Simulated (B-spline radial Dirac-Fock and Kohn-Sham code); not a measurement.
At⁴⁺: non-radiative channels of the N7 vacancy

System: At⁴⁺ in the configuration [Xe] 4f14 5d10 6s2 6p1.

The computed values come from a B-spline atomic structure program: independent-particle radiative and Coulomb Auger rates from relativistic LDA hole-state orbitals, with Dirac-Fock energies. Kinetic energies are configuration averages from the vacuum level; the two-hole energies are estimated from single-hole states.

```
transition  kinetic energy (eV)  width (meV)  share (%)
   N7-O3P1                 7.30         5.50        6.0
   N7-O3P3                25.12         1.19        1.3
   N7-O4O4                50.09         2.22        2.4
   N7-O4O5                53.97         33.8       37.1
   N7-O5O5                58.25         41.7       45.7
   N7-O4P1                84.63        0.461        0.5
   N7-O5P1                88.65         2.77        3.0
   N7-O5P2                101.3        0.457        0.5
   N7-O4P3                102.3        0.726        0.8
   N7-O5P3                106.3         1.81        2.0
```

Channels within a few eV of threshold rest on estimated energies and may be closed in reality. The listed channels hold 99 % of the non-radiative rate. Summed by principal shells, of 0.0911 eV in all: NOO 85.3 %, NOP 14.6 %.
